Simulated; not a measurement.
Reactions of H6SiSn (`[SiH3][SnH3]`).

Computed with an electronic-structure code on PBE0-D4/def2-TZVP structures; ΔE is electronic, products minus reactants. CCSD(T)/CBS is the MP2 limit (def2-TZVPP, def2-QZVPP) plus CCSD(T) − MP2 in def2-TZVPP, frozen cores. This one scheme is used for every species. Functionals use def2-TZVPP. def2 core potentials past Kr. For Ga, Sb, Sn outer-core shells are correlated without core-valence functions, which leaves a few kJ/mol of doubt a bond. Scalar relativity is left out up to krypton. One conformer a species, not always the lowest.

```json
{"reaction": "`[SiH3][SnH3]` + `CC[NH][GaH2]` → `CC[NH][SnH3]` + `[SiH3][GaH2]`", "ωB97X-V (kJ/mol)": "80"}
{"reaction": "`[SiH3][SnH3]` + `O[SiH2]S[SiH2]Cl` → `O[SiH2]S[SiH2][SiH3]` + `[Cl][SnH3]`", "ωB97X-V (kJ/mol)": "35"}
{"reaction": "`[SiH3][SnH3]` + `CC[O][SbH][SiH3]` → `C[CH2][SnH2][SiH3]` + `[OH][SbH][SiH3]`", "ωB97X-V (kJ/mol)": "-46"}
{"reaction": "`[SiH3][SnH3]` + `F[Si]Cl` → `[SiH3][SnH2][Cl]` + `F[SiH]`", "ωB97X-V (kJ/mol)": "70"}
{"reaction": "`[SiH3][SnH3]` + `NCF` → `FC[NH][SnH3]` + SiH₄", "ωB97X-V (kJ/mol)": "34"}
{"reaction": "`[SiH3][SnH3]` + `CC(F)Cl` → `C[C](F)(Cl)[SnH3]` + SiH₄", "ωB97X-V (kJ/mol)": "66"}
```

**Question.** Give the CCSD(T)/CBS values in the same order. (An estimate is asked.)

**Answer.** Computed: 83, 37, -60, 66, 33, 63 kJ/mol.

Largest T1 diagnostic: 0.015, for `F[SiH]`.

Wall times of runs on species here (3 to 14 atoms): PBE0-D4/def2-TZVPP single point (18 runs), 0.4 to 6.5 s each on 2 to 4 threads, plus one NVIDIA H100 GPU for 2 of the runs; PBE0-D4/def2-TZVP vibrational analysis (12 runs), 3.7 s to 5.7 min each on 2 to 4 threads. They ran on various AMD EPYC, Arm Neoverse and Intel Xeon processors (where recorded). Some hosts and some GPUs were shared with other jobs. The program was a development build.
